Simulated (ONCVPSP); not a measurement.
**Pseudopotential generation for Zr (Z = 40): ONCV, Wu-Cohen, non-relativistic.**

Input for ONCVPSP 4.0.1:

```
# ATOM AND REFERENCE CONFIGURATION
# atsym  z   nc   nv     iexc    psfile
  Zr 40.00    7    2  -118130      upf
#
#   n    l    f
    1    0    2.00
    2    0    2.00
    2    1    6.00
    3    0    2.00
    3    1    6.00
    3    2   10.00
    4    0    2.00
    4    1    6.00
    4    2    2.00
#
# PSEUDOPOTENTIAL AND OPTIMIZATION
# lmax
    3
#
#   l,   rc,      ep,       ncon, nbas, qcut
    0    1.70    0.29    5    8    4.80
    1    1.80    0.00    3    8    8.80
    2    2.00    0.00    4    9    4.00
    3    1.95    0.17    5    9    5.20
#
# LOCAL POTENTIAL
# lloc, lpopt,  rc(5),   dvloc0
    4    5    1.25    0.00
#
# VANDERBILT-KLEINMAN-BYLANDER PROJECTORs
# l, nproj, debl
    0    2    2.80
    1    2    3.20
    2    2    0.40
    3    2    3.40
#
# MODEL CORE CHARGE
# icmod, fcfact, rcfact
    0    0.00    0.00
#
# LOG DERIVATIVE ANALYSIS
# epsh1, epsh2, depsh
   -3.00    5.00    0.02
#
# OUTPUT GRID
# rlmax, drl
    6.00    0.01
#
# TEST CONFIGURATIONS
# ncnf
    4
# nvcnf
#   n    l    f
    3
    4    1    6.00
    4    2    2.00
    5    0    2.00
#
    3
    4    1    6.00
    4    2    2.00
    5    0    1.00
#
    2
    4    1    6.00
    4    2    1.00
#
    4
    4    1    6.00
    4    2    2.00
    5    0    1.00
    5    1    1.00
#
```

Command:

```bash
oncvpspnr.x < Zr.dat > Zr.out
```

Resulting log (shortened: citation, most of the input echo, consistency checks and plot data are left out):

```
ONCVPSP  (Optimized Norm-Conservinng Vanderbilt PSeudopotential)
scalar-relativistic version 4.0.1

#   n    l    f        energy (Ha)
    1    0    2.00    -6.4062349E+02
    2    0    2.00    -8.7849538E+01
    2    1    6.00    -8.0578059E+01
    3    0    2.00    -1.4786128E+01
    3    1    6.00    -1.2053414E+01
    3    2   10.00    -7.0650756E+00
    4    0    2.00    -2.4440588E+00
    4    1    6.00    -1.7091992E+00
    4    2    2.00    -6.4389663E-01

Reference configufation results
  iterations    20
  all-electron total energy (Ha)   -3.53917171D+03

Begin loop to  construct optimized pseudo wave functions
and semi-local pseudopoentials for all angular momenta

   Wellstate for l =  0  n =  6
     eigenvalue =   0.2900
     asymptotic potential =   0.7900
     half-point radius =  4.1617

   Wellstate for l =  0  n =  7
     eigenvalue =   3.0900
     asymptotic potential =   3.5900
     half-point radius =  3.1621

Calculating optimized projector #   1

 for l=   0

    Fraction of norm inside rc  0.048609
    Optimizing pswf for qcut=   4.80 a_B^-1,  ecut=  11.54 Ha

optimize: ERROR ps0norm > uunorm, code will stop
```

oncvpspnr.x prints “scalar-relativistic version” in its banner although the run is non-relativistic.

The run stopped because the continuity conditions at rc already need more norm inside rc than the all-electron wave has, so norm conservation cannot be met.

The run took about 0.31 s on one core of a shared server CPU.
